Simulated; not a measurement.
Cost and result for the atomization energy of `[CH2][Si](O)(O)F` radical (9 atoms, 8 bonds).

```
atom   x (Å)   y (Å)   z (Å)
  C1   0.428   1.027   1.037
 Si2   0.102  -0.298  -0.172
  O3   0.638   0.168  -1.631
  O4  -1.471  -0.703  -0.358
  F5   0.869  -1.601   0.344
  H6   0.888   0.838   2.001
  H7   0.164   2.061   0.844
  H8   0.274  -0.277  -2.399
  H9  -1.892  -1.215   0.334
```

Total charge 0; spin multiplicity 2. The geometry is a stationary point of PBE0-D4/def2-TZVP. It is one conformer, not always the lowest. Program: an electronic-structure code. All runs use 4 threads of an Arm Neoverse V2 on a shared host. Times are those of one run each, without the atoms' runs, and a repeat can differ threefold. Electronic energies, without spin–orbit coupling; frozen cores. CCSD(T)/CBS adds CCSD(T) − MP2 in def2-TZVPP to the MP2 limit, and its time is that of the two runs behind it. T1 = 0.012; ⟨S²⟩ of the reference is 0.76. HSE06 is the plane-wave form, built on full-range PBE exchange.

CCSD(T)/CBS is a level of theory with its own doubt, some kJ/mol a heavy atom from the limit and from the frozen cores, so smaller differences don't rank the functionals.

| level | functions | wall time |
| --- | --- | --- |
| LDA (SPW92)/def2-TZVPP | 222 | 1.4 s |
| BLYP-D4/def2-TZVPP | 222 | 2.3 s |
| PBE-D4/def2-TZVPP (with forces) | 222 | 2.8 s |
| PBE0-D4/def2-TZVPP | 222 | 3.4 s |
| HSE06-D4/def2-TZVPP | 222 | 3.7 s |
| CAM-B3LYP-D4/def2-TZVPP | 222 | 4 s |
| r2SCAN-D4/def2-TZVPP (with forces) | 222 | 6 s |
| B97M-V/def2-TZVPP | 222 | 9.5 s |
| ωB97X-V/def2-TZVPP | 222 | 9.5 s |
| CCSD(T)/def2-SVP | 94 | 11 s |
| MP2/def2-QZVPP | 418 | 18 s |
| CCSD(T)/def2-TZVPP | 222 | 14 min |
| CCSD(T)/CBS(def2) | – | 14 min |

Q: What atomization energy does each give, and how far from CCSD(T)/CBS? (An estimate is asked.)

A: Computed: 
```tsv
level	atomization (kJ/mol)	difference from CCSD(T)/CBS	per bond
LDA (SPW92)/def2-TZVPP	4171.0	511.4	63.9
BLYP-D4/def2-TZVPP	3627.9	-31.7	-4.0
PBE-D4/def2-TZVPP (with forces)	3689.9	30.3	3.8
PBE0-D4/def2-TZVPP	3610.9	-48.7	-6.1
HSE06-D4/def2-TZVPP	3613.5	-46.1	-5.8
CAM-B3LYP-D4/def2-TZVPP	3658.9	-0.7	-0.1
r2SCAN-D4/def2-TZVPP (with forces)	3662.6	3.0	0.4
B97M-V/def2-TZVPP	3641.1	-18.5	-2.3
ωB97X-V/def2-TZVPP	3640.7	-18.9	-2.4
CCSD(T)/def2-SVP	3350.5	-309.1	-38.6
MP2/def2-QZVPP	3721.8	62.2	7.8
CCSD(T)/def2-TZVPP	3548.5	-111.1	-13.9
CCSD(T)/CBS(def2)	3659.6	0.0	0.0
```

The D4 term adds +27.6 kJ/mol with B3LYP and +14.3 kJ/mol with PBE0; it sums over pairs of atoms, weighted by their polarisabilities, and B3LYP, whose exchange is more repulsive, gets the larger term. Leaving LDA and LC-ωPBE aside and taking each functional with its dispersion term where it has one, the values, not all of them listed here, spread over 185.6 kJ/mol, from BHLYP-D4 to PBE-D4. LDA lies +498.2 kJ/mol from PBE without D4, its usual overbinding. From PBE to PBE0 (25 % exact exchange), in def2-TZVPP and without D4, the atomization energy moves by −76.2 kJ/mol: exact exchange takes away binding that semilocal exchange gives to molecules.

B3LYP here is the variant with VWN-RPA as its local correlation; programs differ in this.
